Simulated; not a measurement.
Values are calculated unless marked as measured or tabulated.
Species: Fm III. Configuration: [Rn] 5f12 (the NIST ground configuration).

Code: a radial shooting solver on a logarithmic mesh with Libxc functionals. Model: Dirac Kohn-Sham, LDA (Slater exchange, Perdew-Wang correlation), spin-unpolarised, spherical densities, finite nucleus; open shells fill j = l - 1/2 first; Fermi nuclear charge, rms radius 5.89 fm (estimated from 0.836 A^(1/3) + 0.57 fm).

Energy parts (eV):
part                       energy
total                  -948687.44
kinetic                1220441.19
electron-nucleus      -2502825.26
Hartree                 348487.80
exchange-correlation    -14791.17

Orbitals (lengths in bohr, moments of r in powers of bohr; r(max) is where P^2 peaks; r(90%) holds 90 % of the orbital's charge):
orbital	occ.	eigenvalue (eV)	<r^4>	r(90%)	r(max)
1s1/2	2	-142050.1	1.245e-07	0.0225	0.006928
2s1/2	2	-27422.47	0.00001612	0.0789	0.04257
2p1/2	2	-26570.81	8.915e-06	0.0677	0.02952
2p3/2	4	-20730.74	0.00001969	0.0828	0.03956
3s1/2	2	-7110.343	0.0005724	0.192	0.1208
3p1/2	2	-6709.859	0.0004755	0.184	0.1111
3p3/2	4	-5335.271	0.0008444	0.212	0.1308
3d3/2	4	-4700.595	0.0005223	0.188	0.09981
3d5/2	6	-4436.227	0.0006116	0.196	0.1049
4s1/2	2	-1904.207	0.01116	0.400	0.2677
4p1/2	2	-1716.992	0.01108	0.401	0.2627
4p3/2	4	-1343.602	0.01844	0.454	0.3000
4d3/2	4	-1046.618	0.01840	0.456	0.2865
4d5/2	6	-980.3035	0.02104	0.472	0.2969
4f5/2	6	-588.5223	0.01956	0.464	0.2474
4f7/2	8	-570.0992	0.02083	0.472	0.2518
5s1/2	2	-448.0805	0.1812	0.800	0.5441
5p1/2	2	-370.3512	0.2086	0.830	0.5546
5p3/2	4	-273.0573	0.3536	0.947	0.6292
5d3/2	4	-159.0513	0.5462	1.06	0.6658
5d5/2	6	-144.6831	0.6383	1.10	0.6893
5f5/2	6	-20.7683	4.868	1.76	0.8188
5f7/2	6	-18.7980	5.936	1.85	0.8368
6s1/2	2	-74.4928	4.513	1.79	1.143
6p1/2	2	-51.4141	7.314	2.02	1.237
6p3/2	4	-36.6289	15.33	2.44	1.461

The highest occupied level is 5f7/2 at -18.798 eV. The density falls to 0.001 e/bohr^3 at r = 3.52 bohr. Summed over all electrons, <r^2> = 52.74 bohr^2, which gives a Langevin (diamagnetic) susceptibility term of -41.8 x 10^-6 cm^3/mol. The electron density at the nucleus is 1.212e+07 e/bohr^3.

Time and hardware: the run behind this needed 0.26 s of wall time on one thread (processor not recorded).
